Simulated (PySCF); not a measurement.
Chain-length series, n-germane amino/formyl (end groups after the name). All species are isolated molecules in the gas phase. One relaxed conformer stands for each flexible species; it need not be the lowest. Strings in code marks are SMILES.

These are B3LYP-D3(BJ)/def2-TZVP // PBE0-D4/def2-SVP run with PySCF values and carry that method's errors. B3LYP has the VWN-RPA correlation part, as in Gaussian. Delta-SCF ions had no search for a lower state. 

```json
[
 {"n": "2", "species": "`[NH2][GeH2][GeH2][CH]=O`", "vertical ionisation energy (Delta-SCF) (eV)": "8.76"},
 {"n": "3", "species": "`[NH2][GeH2][GeH2][GeH2][CH]=O`", "vertical ionisation energy (Delta-SCF) (eV)": "8.52"},
 {"n": "4", "species": "`[NH2][GeH2][GeH2][GeH2][GeH2][CH]=O`", "vertical ionisation energy (Delta-SCF) (eV)": "8.04"},
 {"n": "5", "species": "`[NH2][GeH2][GeH2][GeH2][GeH2][GeH2][CH]=O`", "vertical ionisation energy (Delta-SCF) (eV)": "7.89"},
 {"n": "6", "species": "`[NH2][GeH2][GeH2][GeH2][GeH2][GeH2][GeH2][CH]=O`", "vertical ionisation energy (Delta-SCF) (eV)": "7.77"}
]
```

**Question.** Fit the vertical ionisation energy (Delta-SCF) to a + b/n by least squares and give the limit of the infinite chain.

**Answer.** a = 7.30 eV and b = 3.09 eV, with a largest residual of 0.19 eV. The limit a is a rough one, since such series level off at large n.
